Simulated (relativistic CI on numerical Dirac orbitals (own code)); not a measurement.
One change at a time: Fl56+

Base calculation: Dirac-Coulomb-Breit CI, KLI orbitals optimised for each configuration, a model potential for QED, unscaled Slater integrals.

CI space (outside the closed core [Ar] 3d10): 4s²4p⁶4d¹⁰4f¹², 4s²4p⁶4d⁹4f¹³, 4s²4p⁶4d¹⁰4f¹¹5s, 4s²4p⁶4d⁸4f¹⁴, 4s²4p⁶4d¹⁰4f¹⁰5s², 4s²4p⁵4d¹⁰4f¹³, 4s²4p⁶4d¹⁰4f¹¹5p, 4s²4p⁶4d¹⁰4f¹⁰5s5p, 4s²4p⁶4d⁹4f¹²5s, 4s²4p⁴4d¹⁰4f¹⁴, 4s²4p⁶4d⁸4f¹³5s, 4s4p⁶4d¹⁰4f¹³, 4s²4p⁶4d¹⁰4f¹¹5f, 4s²4p⁵4d¹⁰4f¹¹5s², 4p⁶4d¹⁰4f¹⁴, 4s4p⁶4d⁹4f¹⁴. Levels of other configurations are missing.

Variants: (1) valence Slater integrals scaled by 0.9; (2) Breit term removed; (3) configuration mixing switched off. Shifts of the energy above 4s²4p⁶4d¹⁰4f¹² ³H6, in eV, for the lowest level and the first level of each name with at least 55 % of one term (blank where a level changes its place among those of its configuration and J or its character, or is not in the variant):

| Level | Base | Δ(1) | Δ(2) | Δ(3) |
| --- | --- | --- | --- | --- |
| 4s²4p⁶4d¹⁰4f¹² ³H6 | 0.000 | 0.000 | 0.000 | 0.000 |
| 4s²4p⁶4d¹⁰4f¹² ³F4 | 2.105 | -0.184 | -0.422 | +0.228 |
| 4s²4p⁶4d¹⁰4f¹² ³H5 | 41.334 | +0.110 | +0.916 | -0.019 |
| 4s²4p⁶4d¹⁰4f¹² ³F3 | 44.959 | -0.197 | +0.515 | +0.172 |
| 4s²4p⁶4d¹⁰4f¹² ³P2 | 52.532 | -0.914 | +0.442 | +0.381 |
| 4s²4p⁶4d¹⁰4f¹² ¹I6 | 53.981 | -1.236 | +1.356 | +0.016 |
| 4s²4p⁶4d¹⁰4f¹² ³P1 | 57.683 | -1.393 | -0.006 | +0.511 |
| 4s²4p⁶4d¹⁰4f¹² ³H4 | 85.181 | +0.002 | +1.931 | +0.054 |
| 4s²4p⁶4d¹⁰4f¹¹5s ⁵I°8 | 467.550 | +0.927 | -2.410 | +0.006 |
| 4s²4p⁶4d¹⁰4f¹¹5s ³D°3 | 487.047 | -0.821 | -3.719 | +0.611 |
| 4s²4p⁶4d¹⁰4f¹¹5s ⁵I°7 | 509.171 | +1.046 | -1.585 | +0.003 |
| 4s²4p⁶4d¹⁰4f¹¹5s ³P°0 | 524.256 | -0.329 | -2.643 | +0.534 |
| 4s²4p⁶4d¹⁰4f¹¹5s ³I°6 | 525.494 | -0.602 | -1.564 | +0.154 |
| 4s²4p⁶4d¹⁰4f¹¹5s ³L°9 | 526.794 | -0.849 | -0.606 | -0.085 |

At this charge energies of transitions that change n are usually good to better than 1 %, and those within a shell (Δn = 0) to a few per cent.

Ionisation energy from the two ground configurations alone: base 3433.52 eV; valence Slater integrals scaled by 0.9 3434.27 eV; Breit term removed 3435.14 eV.

LS names give the leading component of a level, which can be under half, so a name can repeat, a term be missing and a line seem to break the LS rules.

Timing: 4 timed runs behind this needed 2.5 to 3 s of wall time each, on one thread (processor not recorded).
